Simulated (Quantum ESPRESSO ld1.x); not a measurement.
The numbers below are computed, except where a source is named.
The radon ion Rn14+, configuration [Xe] 4f14 5d4. Code: ld1.x of Quantum ESPRESSO 7.5. Model: scalar-relativistic Kohn-Sham, revPBE, spin-unpolarised, spherical densities, point nucleus.

Normalised radial functions P(r) = r R(r), r in bohr:

r              4s       4d       5s
0.00132    0.2871   0.0001   0.1428
0.001718   0.3377   0.0002   0.1680
0.002256   0.3933   0.0004   0.1957
0.002961   0.4489   0.0007   0.2232
0.003886   0.4978   0.0015   0.2475
0.005101   0.5297   0.0031   0.2633
0.006695   0.5295   0.0063   0.2630
0.008788   0.4776   0.0128   0.2369
0.01154    0.3529   0.0256   0.1744
0.01502    0.1472   0.0492   0.0716
0.01972   -0.1477   0.0942  -0.0755
0.02588   -0.4826   0.1737  -0.2419
0.03397   -0.7529   0.3045  -0.3744
0.04459   -0.7992   0.4990  -0.3926
0.05852   -0.4738   0.7457  -0.2228
0.07682    0.2153   0.9795   0.1262
0.1008     0.9530   1.0591   0.4834
0.1313     1.1708   0.8129   0.5488
0.1723     0.4743   0.1289   0.1309
0.2262    -0.8636  -0.8262  -0.5427
0.2969    -1.8763  -1.5991  -0.8136
0.3897    -1.8554  -1.7607  -0.2371
0.5115    -1.1027  -1.3137   0.7947
0.6714    -0.3992  -0.6726   1.3992
0.8813    -0.0825  -0.2258   1.1855
1.148     -0.0093  -0.0478   0.5983
1.506     -0.0004  -0.0051   0.1676
1.977     0.0000  -0.0002   0.0238
2.595     0.0000  0.0000   0.0014

4s: eigenvalue -1310.4 eV, 3 radial nodes at r = 0.0173, 0.0712, 0.191 bohr, <r> = 0.356 bohr, 90 % of the charge inside 0.509 bohr. 4d: eigenvalue -778.48 eV, 1 radial node at r = 0.179 bohr, <r> = 0.397 bohr, 90 % of the charge inside 0.589 bohr. 5s: eigenvalue -448.86 eV, 4 radial nodes at r = 0.0173, 0.0703, 0.182, 0.416 bohr, <r> = 0.746 bohr, 90 % of the charge inside 1.05 bohr.

Run time: the run behind this needed 0.81 s (wall time) on one thread (processor not recorded).
